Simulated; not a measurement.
Born–Oppenheimer molecular dynamics of CH3BF2OSi (9 atoms, charge 0, multiplicity 1). It starts from a relaxed structure.

All numbers below come from UKS BHLYP/STO-3G.

```json
{
  "ensemble": "NVE (velocity Verlet)",
  "time step": "0.5 fs",
  "steps asked": "169",
  "starting velocities drawn for": "200 K",
  "masses": "H 3.016 u",
  "seed": "735713"
}
```

First frame:

```xyz
9
Properties=species:S:1:pos:R:3
F 1.096 -1.482 1.135
C 0.817 -0.443 0.244
B -0.083 -0.693 -1.088
O -1.038 0.249 -1.005
Si -0.579 0.798 0.578
F -0.283 2.384 0.546
H 1.756 0.084 -0.008
H 0.015 -1.462 -1.956
H -1.613 0.519 1.537
```

Task: How far do the bonds stretch over the last three quarters of this one trajectory? (Pairs bonded in most of those frames.)

Result: 
```
  bond  mean (Å)  spread (Å)  shortest  longest
 F1–C2     1.395       0.017      1.37     1.43
 C2–B3     1.634       0.026      1.57     1.66
C2–Si5     1.893       0.011      1.87     1.91
 C2–H7     1.106       0.010      1.09     1.12
 B3–O4     1.346       0.009      1.33     1.36
B3–Si5     2.288       0.019      2.26     2.32
 B3–H8     1.167       0.027      1.12     1.21
O4–Si5     1.740       0.018      1.70     1.77
Si5–F6     1.614       0.013      1.59     1.63
Si5–H9     1.438       0.009      1.42     1.45
```

Mean temperature of the second half: 101 K. The conserved energy stayed within 0.049 meV per atom of its start (net change 0.044 meV per atom), so the integration is sound. Over the second half the temperature averaged 0.51 of the 200 K drawn at the start: a run that starts near a minimum puts about half its kinetic energy into the potential. A run of 0.085 ps of so small a system gives no equilibrium averages. Limits of this set-up: minimal basis.

Run time: 12 min on 1 thread of Intel(R) Xeon(R) Platinum 8259CL CPU @ 2.50GHz (Skylake/Cascade Lake) (shared host), peak memory 0.16 GiB.
